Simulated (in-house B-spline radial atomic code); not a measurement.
Spin-orbit splittings of orbital energies (j = l + 1/2 less j = l - 1/2) and ratios of mean radii (lower j over upper j) along the 72-electron series, configuration [Xe] 4f14 5d4. Computed with an all-electron radial atomic-structure program (B-spline basis): Dirac-Hartree-Fock, average of the configuration, finite nuclei.

```csv
ion,Z,splitting of 5d (eV),radius ratio of 5d,splitting of 4d (eV),radius ratio of 4d,splitting of 4f (eV),radius ratio of 4f
Po12+,84,4.6862,0.97834,26.596,0.9745,6.2059,0.98682
At13+,85,5.259,0.97828,28.417,0.97408,6.737,0.98672
Rn14+,86,5.8699,0.97819,30.335,0.97365,7.3002,0.9866
Fr15+,87,6.5204,0.97806,32.354,0.97321,7.8964,0.98646
Ra16+,88,7.212,0.9779,34.477,0.97277,8.5271,0.9863
Ac17+,89,7.9465,0.97772,36.708,0.97231,9.1933,0.98614
Th18+,90,8.7256,0.97751,39.051,0.97184,9.8963,0.98596
Pa19+,91,9.5507,0.97728,41.508,0.97137,10.637,0.98576
U20+,92,10.424,0.97704,44.085,0.97088,11.418,0.98556
Np21+,93,?,?,?,?,?,?
Pu22+,94,12.321,0.97649,49.609,0.96989,13.102,0.98512
Am23+,95,?,?,?,?,?,?
Cm24+,96,14.431,0.97589,55.654,0.96885,14.96,0.98465
Bk25+,97,15.571,0.97557,58.883,0.96832,15.957,0.98441
Cf26+,98,16.769,0.97523,62.254,0.96779,17.002,0.98415
Es27+,99,18.029,0.97489,65.773,0.96724,18.096,0.98389
Fm28+,100,19.352,0.97453,69.443,0.96668,19.24,0.98362
Md29+,101,?,?,?,?,?,?
No30+,102,22.194,0.97378,77.255,0.96554,21.685,0.98307
Lr31+,103,23.718,0.97339,81.407,0.96495,22.989,0.98278
Rf32+,104,25.313,0.97299,85.728,0.96436,24.35,0.98249
Db33+,105,26.981,0.97259,90.224,0.96376,25.768,0.98219
```

Q: Fill in the row of Np21+.

A: splitting of 5d (eV): 11.347; radius ratio of 5d: 0.97677; splitting of 4d (eV): 46.783; radius ratio of 4d: 0.97039; splitting of 4f (eV): 12.239; radius ratio of 4f: 0.98535.

Q: Fill in the row of Am23+.

A: splitting of 5d (eV): 13.348; radius ratio of 5d: 0.9762; splitting of 4d (eV): 52.564; radius ratio of 4d: 0.96938; splitting of 4f (eV): 14.009; radius ratio of 4f: 0.98489.

Q: Fill in the row of Md29+.

A: splitting of 5d (eV): 20.739; radius ratio of 5d: 0.97416; splitting of 4d (eV): 73.269; radius ratio of 4d: 0.96611; splitting of 4f (eV): 20.436; radius ratio of 4f: 0.98335.

Q: With what power of Z does the column «splitting of 4d (eV)» change over this range?

A: A fit of the logarithm of its size against log Z from Z = 84 to 105 has slope 5.47. An unscreened hydrogenic electron would give 4 at low Z; screening and relativity both raise the apparent power.

Time and hardware: 22 timed runs behind this took 0.93 to 2.2 s of wall time each (median 1.2 s), on one thread (processor not recorded).
